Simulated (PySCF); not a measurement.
C2H8GeO2 (SMILES CC[O][GeH2][OH]), singlet, geometry from GFN2-xTB; CASSCF(6,8)/STO-3G (PySCF).

A correct input:

PySCF was given this input:
```python
from pyscf import gto, scf, mcscf
import numpy

mol = gto.M(
    atom='''
Ge    0.87052769    0.17284907    0.57224866
O     1.72842998   -0.11024207   -0.91337621
O    -0.82476019   -0.17550013    0.33332208
C    -1.69214564    0.34356255   -0.65717215
C    -2.75849094   -0.69386759   -0.97636738
H     1.19536936    1.60990442    0.84061191
H     1.18921694   -0.81997506    1.64295204
H     1.58662309   -0.94615467   -1.35487562
H    -1.13692782    0.60088647   -1.56830552
H    -2.16376318    1.25751702   -0.27749440
H    -3.45457904   -0.29666815   -1.71042356
H    -2.29748070   -1.59572961   -1.37163629
H    -3.30088361   -0.95318301   -0.07111537
''',
    basis='sto-3g',
    verbose=4,
)

mf = scf.RHF(mol)
mf.kernel()
mc = mcscf.CASSCF(mf, 8, 6)
mc.fix_spin_(ss=0.0)
mc.kernel()
occ = numpy.linalg.eigvalsh(mc.fcisolver.make_rdm1(mc.ci, mc.ncas, mc.nelecas))[::-1]
ss = mc.fcisolver.spin_square(mc.ci, mc.ncas, mc.nelecas)[0]
print('natural occupations', occ.round(4), ' <S^2>', round(ss, 4))
```

It converges to -2278.98121 Eh.

Edit:
```diff
 mf.kernel()
-mc = mcscf.CASSCF(mf, 8, 6)
+mc = mcscf.CASSCF(mf, 47, 6)
 mc.fix_spin_(ss=0.0)
```

**Question.** What happens when this is run?

**Answer.** The active space reaches past the basis. The run stops with an error: `AssertionError`.

Edit:
```diff
 mf.kernel()
-mc = mcscf.CASSCF(mf, 8, 6)
+mc = mcscf.CASSCF(mf, 6, 8)
 mc.fix_spin_(ss=0.0)
```

**Question.** What happens when this is run?

**Answer.** The numbers of orbitals and electrons are swapped; PySCF takes orbitals first. The run ends without an error, but with the wrong result: -2278.97257 Eh against -2278.98121 Eh for the correct input (5.43 kcal/mol).
